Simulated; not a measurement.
C₁₁H₁₄O₃SnW⁻, that is WCp(SnMe3)(CO)3 with one electron more. The state is a doublet with charge -1. Geometry PBE-D4/def2-SVP, that of the neutral singlet; atoms count from 1.

```tsv
atom	x (Å)	y (Å)	z (Å)
W1	-0.560	1.027	-0.772
C2	1.621	0.328	-1.501
C3	1.691	1.715	-1.138
C4	0.840	2.449	-2.024
C5	0.236	1.509	-2.937
C6	0.721	0.204	-2.612
H7	2.194	-0.487	-1.044
H8	2.303	2.136	-0.331
H9	0.694	3.535	-2.026
H10	-0.451	1.755	-3.755
H11	0.460	-0.730	-3.124
Sn12	-0.054	-1.045	1.188
C13	-1.688	-1.328	2.588
C14	0.302	-2.917	0.117
C15	1.749	-0.480	2.286
H16	-1.433	-2.128	3.310
H17	-2.603	-1.614	2.035
H18	-1.872	-0.385	3.136
H19	-0.587	-3.165	-0.494
H20	1.186	-2.834	-0.544
H21	0.478	-3.730	0.850
H22	2.616	-0.393	1.603
H23	1.582	0.492	2.789
H24	1.971	-1.251	3.051
C25	-1.951	-0.389	-0.846
O26	-2.753	-1.237	-0.974
C27	-2.181	2.161	-0.959
O28	-3.117	2.846	-1.100
C29	-0.690	1.738	1.077
O30	-0.705	2.219	2.149
```

In the def2 sets Sn, W take a core potential; there is no spin–orbit coupling. Single mean-field runs in def2-TZVP are fitted with def2-universal-jkfit. The highest occupied level of the charge -1 doublet lies above zero (up to 1.40 eV). Energy differences put its binding near zero (-0.01 eV; vertical, against the charge 0 singlet, at PBE0-D4/def2-TZVP), which leaves it undecided.

Q: Estimate the Mulliken populations of the heavy atoms from the PBE0/def2-TZVP orbitals of the program.

A: 
| atom | charge (e) | spin (α − β) | d electrons |
| --- | --- | --- | --- |
| W1 | 0.11 | 0.20 | 4.66 |
| C2 | -0.18 | 0.09 | – |
| C3 | -0.17 | -0.02 | – |
| C4 | -0.15 | -0.01 | – |
| C5 | -0.15 | -0.02 | – |
| C6 | -0.18 | -0.01 | – |
| Sn12 | 0.68 | 0.26 | – |
| C13 | -0.69 | 0.01 | – |
| C14 | -0.68 | 0.02 | – |
| C15 | -0.68 | 0.02 | – |
| C25 | 0.07 | 0.02 | – |
| O26 | -0.24 | 0.00 | – |
| C27 | 0.05 | 0.30 | – |
| O28 | -0.26 | 0.12 | – |
| C29 | 0.07 | 0.01 | – |
| O30 | -0.24 | -0.01 | – |
Mulliken values depend strongly on the basis.

Q: Where does the spin sit?

A: Summed by element: W 0.20, C 0.39, H 0.03, Sn 0.26, O 0.11, of 1 unpaired in all. Largest on single atoms: C27 0.30, Sn12 0.26, W1 0.20.

Q: And the Mayer bond orders between heavy atoms (over 0.3)?

A: W1–C3 0.39 (2.38 Å); W1–C4 0.32 (2.36 Å); W1–C5 0.33 (2.36 Å); W1–C6 0.39 (2.39 Å); W1–Sn12 0.57 (2.90 Å); W1–C25 1.25 (1.99 Å); W1–C27 1.37 (1.99 Å); W1–C29 1.25 (1.98 Å); C2–C3 1.28 (1.44 Å); C2–C6 1.27 (1.43 Å); C3–C4 1.33 (1.43 Å); C4–C5 1.26 (1.44 Å); C5–C6 1.35 (1.43 Å); Sn12–C13 0.79 (2.17 Å); Sn12–C14 0.71 (2.19 Å); Sn12–C15 0.71 (2.19 Å); C25–O26 2.07 (1.17 Å); C27–O28 2.07 (1.17 Å); C29–O30 2.07 (1.17 Å).
